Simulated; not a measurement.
GaEt2Br (C₄H₁₀BrGa), 16 atoms. Hardware: 2 threads of AMD EPYC 7R13 on a shared host and a share (18 GiB) of an NVIDIA H100 80GB HBM3.

Correlated methods freeze 22 core orbitals; core or outer-core shells of Ga, Br are correlated, in sets that lack core-valence functions.

(1) How many basis functions does each of these runs have, and roughly what does it cost? B97M-V/def2-TZVP, charge 0 singlet, energy, from earlier orbitals; PBE-D4/def2-TZVP, charge 1 doublet, energy, from earlier orbitals; PBE0-D4/def2-TZVP, charge 1 doublet at the geometry of the charge 0 singlet, energy; PBE-D4/def2-TZVP, charge 1 doublet at the geometry of the charge 0 singlet, energy, from earlier orbitals; B97M-V/def2-TZVP, charge 1 doublet at the geometry of the charge 0 singlet, energy, from earlier orbitals; ωB97X-V/def2-TZVP, charge 0 singlet, energy, from earlier orbitals; PBE-D4/def2-TZVP, charge 0 singlet, energy, from earlier orbitals; r2SCAN-D4/def2-TZVP, charge 0 triplet at the geometry of the charge 0 singlet, energy, from earlier orbitals; r2SCAN-D4/def2-TZVP, charge 0 singlet, energy, from earlier orbitals; RPA@PBE/def2-TZVP, charge 0 singlet, energy, from earlier orbitals; PBE0-D4/def2-TZVP, charge 0 singlet, energy and forces, from earlier orbitals; MP2/def2-TZVP, charge 0 singlet, energy, from earlier orbitals.

Answers

(1) Other jobs shared the machine, so times can vary by a factor of up to 3.

```csv
run,functions,fitting or Cholesky vectors,wall time,peak host memory (GiB)
"r2SCAN-D4/def2-TZVP, charge 0 singlet, energy, from earlier orbitals",280,1904,13 s,0.85
"PBE-D4/def2-TZVP, charge 0 singlet, energy, from earlier orbitals",280,1904,14 s,0.82
"PBE-D4/def2-TZVP, charge 1 doublet, energy, from earlier orbitals",280,1904,14 s,0.87
"ωB97X-V/def2-TZVP, charge 0 singlet, energy, from earlier orbitals",280,1976,15 s,0.93
"r2SCAN-D4/def2-TZVP, charge 0 triplet at the geometry of the charge 0 singlet, energy, from earlier orbitals",280,1904,15 s,0.95
"PBE-D4/def2-TZVP, charge 1 doublet at the geometry of the charge 0 singlet, energy, from earlier orbitals",280,1904,16 s,0.87
"MP2/def2-TZVP, charge 0 singlet, energy, from earlier orbitals",280,1932,16 s,0.82
"PBE0-D4/def2-TZVP, charge 1 doublet at the geometry of the charge 0 singlet, energy",280,1986,16 s,0.9
"B97M-V/def2-TZVP, charge 0 singlet, energy, from earlier orbitals",280,1904,17 s,0.92
"PBE0-D4/def2-TZVP, charge 0 singlet, energy and forces, from earlier orbitals",280,1986,17 s,0.96
"RPA@PBE/def2-TZVP, charge 0 singlet, energy, from earlier orbitals",280,1932,17 s,1.3
"B97M-V/def2-TZVP, charge 1 doublet at the geometry of the charge 0 singlet, energy, from earlier orbitals",280,1904,18 s,1.1
```
